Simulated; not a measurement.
Reactions of `O[SiH](F)[S][GeH3]`.

Computed with an electronic-structure code on PBE0-D4/def2-TZVP structures; ΔE is electronic, products minus reactants. CBS: MP2 limit from def2 TZ/QZ plus the TZ coupled-cluster correction, frozen cores. This one scheme is used for every species. Open shells (•) are unrestricted, without spin–orbit coupling. def2 core potentials past Kr. For Ga, Ge, I outer-core shells are correlated without core-valence functions, which leaves a few kJ/mol of doubt a bond. Scalar relativity is left out up to krypton. Each species was taken in one conformer, which may not be the lowest.

| reaction | CCSD/CBS(def2) (kJ/mol) | CCSD(T)/CBS(def2) (kJ/mol) |
| --- | --- | --- |
| `O[SiH](F)[S][GeH3]` + `[NH2][GeH3]` → `[GeH3][NH][GeH3]` + `O[SiH](F)S` | 41 | 42 |
| `O[SiH](F)[S][GeH3]` + H₂ → `O[SiH2][S][GeH3]` + H–F | 133 | 134 |
| `O[SiH](F)[S][GeH3]` + H–F → `F[SiH](F)[S][GeH3]` + H₂O | -40 | -39 |
| `O[SiH](F)[S][GeH3]` + `[SiH3]I` → `O[SiH](F)[SiH2]I` + `[SH][GeH3]` | 79 | 79 |
| `O[SiH](F)[S][GeH3]` + `C[SiH2]C(O)F` → `F[SiH](F)[S][GeH3]` + `C[SiH2]C(O)O` | -37 | -37 |
| `O[SiH](F)[S][GeH3]` + `O[BH][GaH2]` → `O[BH][GaH][GeH3]` + `O[SiH](F)S` | 5 | 5 |
| `O[SiH](F)[S][GeH3]` + `BC(=C)O` → `BC(=C)[O][GeH3]` + `O[SiH](F)S` | 32 | 33 |
| `O[SiH](F)[S][GeH3]` → `[OH][GeH]([F])[S][SiH3]` | 150 | 148 |
| `O[SiH](F)[S][GeH3]` → `[GeH3]`• + `O[SiH](F)[S]`• | 344 | 355 |
| `O[SiH](F)[S][GeH3]` + `C[SiH](N)O` → `C[Si@H](O)N[Si@@H](O)F` + `[SH][GeH3]` | -20 | -18 |

Largest T1 diagnostic: 0.014, for `O[BH][GaH2]`.

Wall-clock times of runs on species here (2 to 15 atoms): PBE0-D4/def2-TZVP relaxation (23 runs), 0.15 s to 3 min each on 2 to 4 threads, plus one NVIDIA H100 GPU for one of the runs; PBE0-D4/def2-TZVP vibrational analysis (16 runs), 0.15 s to 6.5 min each on 2 to 4 threads. They ran on various AMD EPYC, Arm Neoverse and Intel Xeon processors (where recorded). Some hosts and some GPUs were shared with other jobs. The program was a development build.
